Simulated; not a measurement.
A set of 12 reactions (substitution), with CCSD(T)/CBS values in kJ/mol:

```
                                                                               reaction     ΔE
                                                 `[SiH3]CI` + `OCF` → `FCOC[SiH3]` + HI   62.4
                                               `COC(N)(O)F` + H₂S → CH₃SH + `NC(O)(O)F`  -33.1
                                           `CCCCCCCCCCC` + CH₃OH → `CCCCOC` + `CCCCCCC`   25.6
                                  `C/C=C1/C[Se]1` + `CC(N)N` → `CNC(C)N` + `C=C1C[Se]1`   43.8
                                        `O=CO[SiH2]CO` + `C=N` → `C=NCO` + `O=CO[SiH3]`   18.5
                                                     `CC(F)CF` + HCl → `CC(Cl)CF` + H–F  -24.8
                                                        `N#COCF` + NH₃ → `N#COCN` + H–F  -35.8
                `CCCCC(N)=O` + `O[SiH2]O[SiH](O)O` → `CO[SiH2]O[SiH](O)O` + `CCCC(N)=O`   56.0
                                              `CNC` + `COB(O)Cl` → `COB(Cl)OC` + CH₃NH₂   25.2
                                          `N#COCF` + `O[SiH2]F` → `FCO[SiH2]F` + `N#CO`    0.3
                                `C=CC(C=C)=CC` + `C=C(N)S` → `C=CNC(=C)S` + `C=C/C=C/C`   11.8
`CN[SiH](C)N` + `[NH2][Hf]([OH])([OH])[OH]` → `C[O][Hf]([NH2])([OH])[OH]` + `CN[SiH2]N`   99.2
```

Calculated with an electronic-structure code (gas phase, PBE0-D4/def2-TZVP geometries, no zero-point term in ΔE). CCSD(T)/CBS adds triple-zeta CCSD(T) − MP2 to the extrapolated MP2 energy (def2 sets, frozen cores). This one scheme is used for every species. Double bonds are as drawn, so ΔE can hold a change between cis and trans. Functionals use def2-TZVPP. B3LYP here is the variant with VWN-RPA as its local correlation; programs differ in this. def2 core potentials past Kr. For Hf, I, Se outer-core shells are correlated without core-valence functions, which leaves a few kJ/mol of doubt a bond. Scalar relativity is left out up to krypton. Each species was taken in one conformer, which may not be the lowest.

Problem. Give the mean, mean absolute and largest difference (level minus CCSD(T)/CBS, kJ/mol) for: PBE-D4, ωB97X-V, ωB97M-V, r2SCAN, PBE0, B3LYP, HF/def2-TZVPP, MP2/def2-TZVPP, CCSD/def2-TZVPP, CCSD(T)/def2-TZVPP, HF/def2-QZVPP, MP2/def2-QZVPP, SCS-MP2/def2-QZVPP, CCSD/CBS(def2). (Best estimate.)

Solution. The calculation gave: 
```json
{"level": "PBE-D4", "mean": "-3.4", "mean absolute": "5.0", "largest": "-13.7"}
{"level": "ωB97X-V", "mean": "-2.3", "mean absolute": "6.5", "largest": "-15.8"}
{"level": "ωB97M-V", "mean": "-0.9", "mean absolute": "4.3", "largest": "-12.7"}
{"level": "r2SCAN", "mean": "-2.5", "mean absolute": "5.8", "largest": "14.3"}
{"level": "PBE0", "mean": "-3.1", "mean absolute": "5.9", "largest": "-13.9"}
{"level": "B3LYP", "mean": "-4.8", "mean absolute": "9.4", "largest": "-21.9"}
{"level": "HF/def2-TZVPP", "mean": "-4.6", "mean absolute": "12.2", "largest": "26.1"}
{"level": "MP2/def2-TZVPP", "mean": "0.2", "mean absolute": "2.8", "largest": "-5.8"}
{"level": "CCSD/def2-TZVPP", "mean": "-0.9", "mean absolute": "4.1", "largest": "9.7"}
{"level": "CCSD(T)/def2-TZVPP", "mean": "-0.9", "mean absolute": "3.2", "largest": "-8.4"}
{"level": "HF/def2-QZVPP", "mean": "-4.6", "mean absolute": "12.2", "largest": "26.1"}
{"level": "MP2/def2-QZVPP", "mean": "0.7", "mean absolute": "4.3", "largest": "-9.3"}
{"level": "SCS-MP2/def2-QZVPP", "mean": "-0.7", "mean absolute": "1.7", "largest": "-4.4"}
{"level": "CCSD/CBS(def2)", "mean": "-0.1", "mean absolute": "1.1", "largest": "3.7"}
```

The largest T1 diagnostic in the set is 0.016, for `O=CO[SiH3]` (customary mark 0.02).

CCSD(T)/CBS is a level of theory with its own doubt, and the functionals carry their triple-zeta basis error, so these figures describe this set and don't rank the functionals.

Wall times of runs on species here (2 to 35 atoms): PBE-D4/def2-TZVPP single point (46 runs), 0.2 to 25 s each on 2 to 11 threads, plus one NVIDIA H100 GPU for 9 of the runs; B97M-V/def2-TZVPP single point (37 runs), 0.45 to 26 s each on 2 to 11 threads, plus one NVIDIA H100 GPU for 7 of the runs; wB97M-V/def2-TZVPP single point (46 runs), 0.55 to 32 s each on 2 to 11 threads, plus one NVIDIA H100 GPU for 9 of the runs; CCSD(T)/def2-QZVPP single point (11 runs), 0.75 to 87 s each on 2 to 4 threads, plus one NVIDIA H100 GPU for 3 of the runs; PBE0-D4/def2-TZVP relaxation (46 runs), 0.6 s to 4.3 min each on 2 to 11 threads, plus one NVIDIA H100 GPU for 10 of the runs; PBE0-D4/def2-TZVP vibrational analysis (32 runs), 1.2 s to 4.3 min each on 2 to 4 threads, plus one NVIDIA H100 GPU for 2 of the runs. They ran on various AMD EPYC, Arm Neoverse and Intel Xeon processors (where recorded). Some hosts and some GPUs were shared, and the program was a development build.
